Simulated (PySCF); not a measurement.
The aim was a calculation of CH₅Si, charge +1, singlet, geometry from GFN2-xTB (a state made from the parent by changing its charge) with PySCF with SCAN/def2-SV(P).

PySCF was given this input:
```python
from pyscf import gto, scf, dft

mol = gto.M(
    atom='''
C 
Si 1 1.866565
H  1 1.094656 2 111.719968
H  1 1.095783 3 107.456500 2 -123.156673
H  1 1.093993 3 106.706923 4 -114.717579
H  2 1.458136 1 121.808374 5 -69.318085
H  2 1.457368 6 115.896922 1 -179.611910
''',
    basis='def2-sv(p)',
    charge=1,
    verbose=4,
)

mf = dft.RKS(mol)
mf.xc = 'scan'
mf.disp = 'd3-bj'
mf.kernel()
mf.analyze()
```

It wrote (shortened):

```
number of NR pGTOs = 80
number of NR cGTOs = 42
basis = def2-sv(p)
ecp = {}

******** <class 'pyscf.dft.rks.RKS'> ********
method = RKS
initial guess = minao
damping factor = 0
level_shift factor = 0
DIIS = <class 'pyscf.scf.diis.CDIIS'>
diis_start_cycle = 1
diis_space = 8
diis_damp = 0
SCF conv_tol = 1e-09
SCF conv_tol_grad = None
SCF max_cycles = 50
direct_scf = True
direct_scf_tol = 1e-13
XC library pyscf.dft.libxc version 7.1.2
    S. Lehtola, C. Steigemann, M. J. T. Oliveira, and M. A. L. Marques,  SoftwareX 7, 1–5 (2018)
XC functionals = scan
    J. Sun, A. Ruzsinszky, and J. P. Perdew,  Phys. Rev. Lett. 115, 036402 (2015)
    J. Sun, A. Ruzsinszky, and J. P. Perdew,  Phys. Rev. Lett. 115, 036402 (2015)
radial grids:
    Treutler-Ahlrichs [JCP 102, 346 (1995); DOI:10.1063/1.469408] (M4) radial grids

becke partition: Becke, JCP 88, 2547 (1988); DOI:10.1063/1.454033
pruning grids: <function nwchem_prune>
grids dens level: 3
symmetrized grids: False
atomic radii adjust function: <function treutler_atomic_radii_adjust>
small_rho_cutoff = 0
Set gradient conv threshold to 3.16228e-05
Initial guess from minao.
tot grids = 82344
Traceback (most recent call last):
  File "input.py", line 21, in <module>
  File "<string>", line 2, in kernel
  File "site-packages/pyscf/scf/hf.py", line 2099, in scf
  File "site-packages/pyscf/scf/hf.py", line 133, in kernel
  File "site-packages/pyscf/scf/hf.py", line 311, in energy_tot
  File "site-packages/pyscf/scf/dispersion.py", line 256, in check_disp
ValueError: Unknown dispersion version d3-bj.
```

Question: What went wrong, and how is it mended?

Answer: The dispersion key is misspelt. The program stops before any SCF cycle: `ValueError: Unknown dispersion version d3-bj.`. Mend: drop it, as the mended run does, or spell it d3bj.
```diff
 mf.xc = 'scan'
-mf.disp = 'd3-bj'
 mf.kernel()
```
The mended run converges to -330.13392 Eh.
